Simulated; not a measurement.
Ga2(mu-Cl)2(H)4 (Cl₂Ga₂H₄), SMILES [Cl][GaH2].[Cl][GaH2] (of the two monomers; the molecule is their bridged dimer), neutral, multiplicity 1.

Coordinates come from a B3LYP-D3(BJ)/def2-SVP optimisation. The isomer is the one that the SMILES or the coordinates give; other isomers of the formula were not compared.

Two levels are set side by side: PBE/def2-SVPD and PBE0/def2-SVPD. Energy differences of separate SCF runs at the same geometry; the states with an electron removed or added have multiplicity 2 and 2. Differences are taken from unrounded values.

```json
[
 {"quantity": "vertical ionisation energy (eV)", "PBE0": "10.31"},
 {"quantity": "vertical singlet–triplet gap (eV)", "PBE0": "5.98"}
]
```

Question: What does PBE give, and how far is it from PBE0? (Estimate from the structure and the level; the computed values follow.)

Answer: 
| quantity | PBE | PBE minus PBE0 |
|---|---|---|
| vertical ionisation energy (eV) | 9.74 | -0.57 |
| vertical singlet–triplet gap (eV) | 5.22 | -0.76 |
